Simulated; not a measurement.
## Ligand exchange: SiH3(CH3) + C2H3F2I → SiH3I + C3H6F2

Species: SiH3(CH3) (methylsilane), singlet; C2H3F2I `FCC(F)I`, singlet; SiH3I `[SiH3]I`, singlet; C3H6F2 `CC(F)CF`, singlet. The partners trade CH3 for I: Si–CH3 and C–I bonds give way to Si–I and C–CH3.

Shapes, held fixed at every level: PBE0-D4/def2-TZVP. Flexible molecules stand in one conformer, not always the lowest. Programs: an electronic-structure code. The zero-point and thermal change to 298 K, harmonic and unscaled (PBE0-D4/def2-TZVP), is +5.5 kJ/mol.

| level | kind | ΔH(298 K) (kJ/mol) | less CCSD(T)/def2-TZVPP | core time (sum over the molecules) |
| --- | --- | --- | --- | --- |
| SPW92/def2-TZVPP | LDA | -94.0 | +3.7 | 9.8 s |
| PBE-D4/def2-TZVPP | GGA | -89.9 | +7.8 | 18 s |
| B3LYP-D4/def2-TZVPP | global hybrid | -94.9 | +2.8 | 29 s |
| BHLYP-D4/def2-TZVPP | global hybrid | -108.0 | -10.3 | 23 s |
| PBE0-D4/def2-TZVPP | global hybrid | -101.4 | -3.7 | 20 s |
| CCSD(T)/def2-SVP | coupled cluster or CI | -112.6 | -14.9 | 41 s |
| CCSD(T)/def2-TZVPP | coupled cluster or CI | -97.7 | 0.0 | 16 min |

The highest level, CCSD(T)/def2-TZVPP, gives ΔH(298 K) = -97.7 kJ/mol; the levels span -112.6 to -89.9. The column of differences is taken from that level and isn't an error. No measured value is set beside it here. For atoms past krypton def2 sets carry core potentials with scalar relativity. Outer-core shells of I are correlated in most correlated rows, in sets that cover them unevenly. Core time is wall time times threads, on shared x86 and Arm servers, and rough.

Cost: 32 timed runs behind this (inputs of 5 to 11 atoms) took 0.35 s to 2.1 min of wall time each (median 1.7 s), on 2 to 4 threads of AMD EPYC 7B13 or Arm Neoverse V2 (where recorded). Among them: PBE-D4/def2-TZVPP single point (4 runs), 0.75 to 1.7 s each; PBE0-D4/def2-TZVP vibrational analysis (4 runs), 18 to 93 s each. Each time covers all that its run computed. Some hosts were shared, so the times are rough. The program was a development build.
